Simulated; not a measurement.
Saddle point of C2H4BrCl, closed shell (C₂H₄BrCl (ClCCBr) → C₂H₃Cl (C=CCl) + HBr; bonds formed: Br1–H8; bonds broken: Br1–C2, C5–H8), PBE0-D4/def2-TZVP structure:

```xyz
8
angstrom
Br -2.3539 0.3555 -0.3439
C 0.0442 -0.7845 -0.1166
H -0.3878 -1.4506 0.6182
H 0.0007 -1.0751 -1.1577
C 0.6808 0.3798 0.2944
Cl 1.6193 1.3113 -0.8210
H 0.9462 0.5207 1.3359
H -0.5495 0.7429 0.1907
```

Energies are electronic, without zero-point energy. Barriers and step energies count from the start structure reached by relaxing down the imaginary mode; all methods use the PBE0-D4 structures, on which another method's saddle can fall below an end. Program: an electronic-structure code. Basis: def2-TZVPP, with def2-QZVPP for the basis limit. Cores are frozen in the correlated methods. Filled d shells of the heavier atoms are correlated. The def2 sets are not built for correlating such inner shells, so the correlated values are less sure here. B3LYP uses VWN-RPA correlation. Extrapolation: Hartree–Fock as exp(−7.88 √X), correlation as X^−2.97.

```json
{"method": "SPW92", "barrier (eV)": "2.278", "step energy (eV)": "0.951"}
{"method": "PBE-D4", "barrier (eV)": "2.310", "step energy (eV)": "0.764"}
{"method": "BLYP-D4", "barrier (eV)": "?", "step energy (eV)": "0.589"}
{"method": "r2SCAN-D4", "barrier (eV)": "2.449", "step energy (eV)": "0.793"}
{"method": "B97M-V", "barrier (eV)": "2.586", "step energy (eV)": "0.743"}
{"method": "PBE0-D4", "barrier (eV)": "2.603", "step energy (eV)": "0.886"}
{"method": "B3LYP-D4", "barrier (eV)": "2.502", "step energy (eV)": "0.701"}
{"method": "r2SCAN0-D4", "barrier (eV)": "?", "step energy (eV)": "0.888"}
{"method": "BHLYP-D4", "barrier (eV)": "2.790", "step energy (eV)": "0.829"}
{"method": "CAM-B3LYP-D4", "barrier (eV)": "2.698", "step energy (eV)": "0.773"}
{"method": "wB97X-V", "barrier (eV)": "2.850", "step energy (eV)": "0.911"}
{"method": "wB97M-V", "barrier (eV)": "?", "step energy (eV)": "0.822"}
{"method": "B2PLYP", "barrier (eV)": "2.649", "step energy (eV)": "0.733"}
{"method": "PBE-QIDH", "barrier (eV)": "2.843", "step energy (eV)": "0.955"}
{"method": "RPA on PBE", "barrier (eV)": "2.777", "step energy (eV)": "0.795"}
{"method": "HF", "barrier (eV)": "2.992", "step energy (eV)": "0.740"}
{"method": "MP2", "barrier (eV)": "2.944", "step energy (eV)": "0.861"}
{"method": "CCSD", "barrier (eV)": "2.956", "step energy (eV)": "0.799"}
{"method": "CCSD(T)", "barrier (eV)": "2.842", "step energy (eV)": "0.781"}
```

Fill in the withheld barriers. (An estimate is asked for; the value comes from the calculation.)

Computed: BLYP-D4 2.257; r2SCAN0-D4 2.662; wB97M-V 2.742 eV. Each is the energy of the saddle less that of the start structure, by the same method.

For comparison, the barrier by CCSD(T) at an estimated basis limit (MP2 extrapolated from triple and quadruple zeta, plus CCSD(T) − MP2 in triple zeta) is 2.791 eV.

T1 diagnostic: at most 0.021.

For scale, one of the runs: CCSD(T)/def2-TZVPP, 208 basis functions, launched by `dft run in.yaml --threads 4 --pin off --events-out ev --progress --plain --max-ram 9574MiB`. Time: 94 s of wall clock on 4 CPU threads of a Oxide Virtual Turin-like; the host was shared. Peak host memory: 2.8 GiB.
